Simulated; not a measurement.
The numbers below are computed, except where a source is named.
Species: the francium ion Fr4+. Configuration: [Hg] 6p3 (the NIST ground configuration).

Level of theory: scalar-relativistic Kohn-Sham, BLYP, spin-polarised, spherical densities, point nucleus; open shells are filled with parallel spins first (spin-orbit coupling, left out, can overturn this in heavy ions) (a radial shooting solver on a logarithmic mesh with Libxc functionals).

Energy parts (eV):
total: -660044.19
kinetic: 760629.82
electron-nucleus: -1655271.71
Hartree: 246238.50
exchange-correlation: -11640.79

Orbitals (lengths in bohr, moments of r in powers of bohr):
orbital,occ.,eigenvalue (eV),<1/r>
1s up,1,-101470.4,111.6
1s down,1,-101470.3,111.6
2s up,1,-18595.98,26.25
2s down,1,-18595.93,26.25
2p up,3,-15718.37,22.50
2p down,3,-15718.30,22.50
3s up,1,-4617.443,9.709
3s down,1,-4617.382,9.709
3p up,3,-3806.895,8.639
3p down,3,-3806.826,8.639
3d up,5,-3044.756,8.065
3d down,5,-3044.691,8.065
4s up,1,-1147.603,4.212
4s down,1,-1147.499,4.212
4p up,3,-882.4370,3.747
4p down,3,-882.3275,3.747
4d up,5,-595.8146,3.380
4d down,5,-595.6935,3.381
4f up,7,-284.6584,3.019
4f down,7,-284.5271,3.020
5s up,1,-262.1157,1.844
5s down,1,-261.8321,1.844
5p up,3,-183.6953,1.591
5p down,3,-183.4099,1.592
5d up,5,-97.5573,1.277
5d down,5,-97.0480,1.283
6s up,1,-66.6942,0.7715
6s down,1,-64.6490,0.7788
6p up,3,-48.1741,0.6373
6p down,0,-45.9474,0.6346

The highest occupied level is 6p up at -48.174 eV. For comparison, the ionisation energy in NIST's Atomic Spectra Database is 50 eV (theoretical). In exact Kohn-Sham theory the highest level is minus the ionisation energy, but local and semilocal functionals leave it too shallow, through self-interaction and a potential that decays too fast; potentials with the right tail come closer. The density falls to 0.001 e/bohr^3 at r = 3.56 bohr. Spin moment in Bohr magnetons: 3.

Run time: the calculation behind this needed 0.43 s of wall time on one thread (processor not recorded).
